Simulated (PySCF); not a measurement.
Molecule: SMILES CC(C)(C)[BH2-][AsH3+], C4H14AsB.

Atoms are numbered as in `[CH3:1][C:2]([CH3:3])([CH3:4])[BH2-:5][AsH3+:6]`; H(Xn) means a hydrogen on atom n.

Geometry PBE0-D3(BJ)/def2-SVP throughout; GIAO in PySCF, gas phase, one conformer, non-relativistic; equivalent atoms averaged; basis pcSseg-1.

For orientation, BP86 gives these shifts δ (against TMS, BF3·OEt2, AsH3 at the same level): C1/C3/C4 34.5, C2 21.0, B5 -21.5, As6 251.2, H(As6) 4.04, H(B5) 2.33, H(C1)/H(C3)/H(C4) 0.98 ppm.

A run gave: C1/C3/C4 33.3, C2 16.4, B5 -21.8, As6 240.4, H(As6) 3.90, H(B5) 2.04, H(C1)/H(C3)/H(C4) 0.89 ppm (shifts δ (against TMS, BF3·OEt2, AsH3 at the same level)).

Which functional was used in that run?
A. BLYP
B. wB97X-D
C. B97-D
D. PBE

Results:

B. C2 tells them apart best: wB97X-D gives 16.4, B97-D gives 20.8, BLYP gives 22.0, PBE gives 20.4 ppm.

Cost: 5 timed runs behind this (inputs of 20 atoms) took 39 to 53 s of wall time each (median 48 s), on one thread (processor not recorded). Among them: B97-D/pcSseg-1 NMR shielding, 39 s; wB97X-D/pcSseg-1 NMR shielding, 53 s. This isn't a like-for-like benchmark.
